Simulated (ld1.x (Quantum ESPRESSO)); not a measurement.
**Transferability test, TM semilocal potential for polonium**

| Quantity | Value |
| --- | --- |
| Element | polonium |
| Generator | ld1.x (Quantum ESPRESSO) 7.5 |
| Type | norm-conserving Troullier–Martins (semilocal form) |
| Functional | LDA (PZ) |
| Relativity | scalar-relativistic |
| Frozen core | [Kr] 4d10 4f14 5s2 |
| Valence charge | 22 |
| Reference configuration | 5p6 5d10 6s1 6p5 |
| Partial waves | 6s (bound): rc 1.40 bohr; 5p (bound): rc 1.30 bohr; 5d (bound): rc 1.65 bohr |
| Local potential | the d channel |
| Core correction | a·sin(br)/r model core inside 1.20 bohr |

Occupied shells without a wave of their own: 6p. They enter only through the test configuration that unscreens the potential, and ld1.x also counts them in the model core charge.

Energies are relative to the spin-unpolarised reference configuration 5p6 5d10 6s1 6p5; without spin polarisation the order of configurations can differ from experiment. Spin-polarised rows fill each open shell by Hund’s rule, majority spin first.

ld1.x takes every shell without a wave as core, so the model core holds the 6p electrons as well and exchange and correlation see them twice. This cancels in the reference configuration, but the file is broken for other ones, and its errors say nothing about a proper core correction.

```
            valence configuration  charge  ΔE all-electron (eV)  error AE − PS (meV)
                 5p6 5d10 6s2 6p4       0               -11.562                 -540
                 5p6 5d10 6s2 6p3      +1                -2.129                -1457
                 5p6 5d10 6s2 6p2      +2                15.156                -2915
               5p6 5d10 6s2 6p4.3    -0.3               -13.002                 -370
                  5p6 5d9 6s2 6p4      +1                28.289                 -849
                 5p6 5d10 6s2 6p1      +3                41.030                -4950
               5p6 5d10 6s2 6p3.5    +0.5                -7.772                 -931
5p6 5d10 6s1 6p5 (spin-polarised)       0                -0.475                  -94
5p6 5d10 6s2 6p4 (spin-polarised)       0               -12.004                 -653
```

Levels in the configuration 5p6 5d10 6s2 6p4.3:

| level | all-electron (eV) | pseudo (eV) |
| --- | --- | --- |
| 5p | -103.982 | -104.174 |
| 5d | -31.048 | -31.171 |
| 6s | -15.005 | -15.005 |
| 6p | -3.812 | -4.296 |

These tests converged, but a pseudo level misses the all-electron one widely, so the file describes the atom poorly there or has found another state: 5p6 5d10 6s2 6p1: 6p by 2.3 eV.

The potential misses its own reference levels by up to 0.6 eV.

Time and hardware: the calculation behind this took 2.2 s of wall time on one thread (processor not recorded).
